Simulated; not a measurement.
Reactions of `COB(C)Br`.

Gas-phase electronic energies from the program, PBE0-D4/def2-TZVP geometries. CCSD(T)/CBS adds triple-zeta CCSD(T) − MP2 to the extrapolated MP2 energy (def2 sets, frozen cores). This one scheme is used for every species. DFT in def2-TZVPP. B3LYP here is the variant with VWN-RPA as its local correlation; programs differ in this. Triplets are unrestricted, without spin–orbit coupling. Elements past krypton have def2 core potentials. For Au, Br, Se outer-core shells are correlated without core-valence functions, which leaves a few kJ/mol of doubt a bond. Scalar relativity is left out up to krypton. One conformer a species, not always the lowest.

```csv
reaction,CCSD/CBS(def2) (kcal/mol),B3LYP-D4 (kcal/mol),r2SCAN-D4 (kcal/mol),HF/CBS(def2) (kcal/mol)
`COB(C)Br` → `[CH2]` (triplet) + `CB(O)Br`,88.8,91.0,86.1,57.8
`COB(C)Br` + H₂O → `COB(O)Br` + CH₄,-27.2,-29.0,-29.3,-31.6
`COB(C)Br` + `CC1(S)C=N1` → `COB(S)Br` + `CC1(C)C=N1`,-14.6,-14.0,-14.4,-14.7
`COB(C)Br` + H₂O → `COB(C)O` + HBr,-9.1,-10.6,-10.1,-13.3
`COB(C)Br` + HCl → `CB(Cl)Br` + CH₃OH,14.5,15.0,14.0,15.2
`COB(C)Br` + H₂S → `CB(S)Br` + CH₃OH,16.3,16.8,15.7,18.9
`COB(C)Br` + `[SH][Au]` → `C[S][Au]` + `CB(O)Br`,-8.6,-8.4,-10.0,-4.9
`COB(C)Br` + `CF` → `CB(Br)CF` + CH₃OH,33.8,34.6,33.8,35.5
`COB(C)Br` + H₂ → `COBBr` + CH₄,-3.8,-3.6,-2.2,-9.0
`COB(C)Br` + H₂Se → `COB(C)[SeH]` + HBr,5.1,5.3,5.1,7.3
```

Q: Give the CCSD(T)/CBS values in the same order. (Estimate.)

A: The calculation gave: 91.5, -26.9, -14.6, -8.4, 14.4, 15.9, -9.2, 34.0, -2.8, 4.8 kcal/mol.

Largest T1 diagnostic: 0.025, for `[SH][Au]`, so its coupled-cluster energy is less sure.

Wall times of runs on species here (2 to 12 atoms): PBE0-D4/def2-TZVPP single point (24 runs), 0.05 to 5.5 s each on 2 to 4 threads; PBE0-D4/def2-TZVP vibrational analysis (20 runs), 0.15 s to 5.1 min each on 2 to 4 threads, plus one NVIDIA H100 GPU for one of the runs. They ran on various AMD EPYC and Arm Neoverse processors (where recorded). Some hosts and some GPUs were shared with other jobs. The program was a development build.
